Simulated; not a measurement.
Q: The table gives one normalised radial function P(r) = r R(r) of Og in [Rn] 5f14 6d9 7s2 7p6 6f1 (r in bohr). Calculated with a radial shooting solver on a logarithmic mesh with Libxc functionals: scalar-relativistic Kohn-Sham, LDA (Slater exchange, Perdew-Wang correlation), spin-polarised, spherical densities, point nucleus; open shells are filled with parallel spins first (spin-orbit coupling, left out, can overturn this in heavy ions).

r,P
0.00275,0.1018
0.004005,0.0882
0.005833,0.0558
0.008496,0.0007
0.01227,-0.0692
0.01788,-0.1301
0.02604,-0.1275
0.03762,-0.0189
0.05479,0.1497
0.0798,0.1671
0.1153,-0.0895
0.1679,-0.2541
0.2446,0.1180
0.3562,0.3255
0.5147,-0.2627
0.7496,-0.4293
1.092,0.4317
1.577,0.9300
2.297,0.5870
3.346,0.1604
4.835,0.0181
7.041,0.0006
10.26,0.0000
14.94,0.0000
21.58,0.0000
31.43,0.0000
45.78,0.0000

Which n and l does it have? It may be an empty orbital.

A: n = 7, l = 0: the number of nodes gives n - l - 1 = 6, the rise at small r (about r^(l+1), flatter next to the nucleus through relativity) gives l, and the extent must fit the shell. The curve is that of 7s down; the table hardly tells the two spins apart. 7s down: eigenvalue -37.566 eV, 6 radial nodes at r = 0.00853, 0.0393, 0.104, 0.224, 0.449, 0.925 bohr, <r> = 1.73 bohr, 90 % of the charge inside 2.45 bohr.

The run behind this took 0.53 s on one thread (processor not recorded).
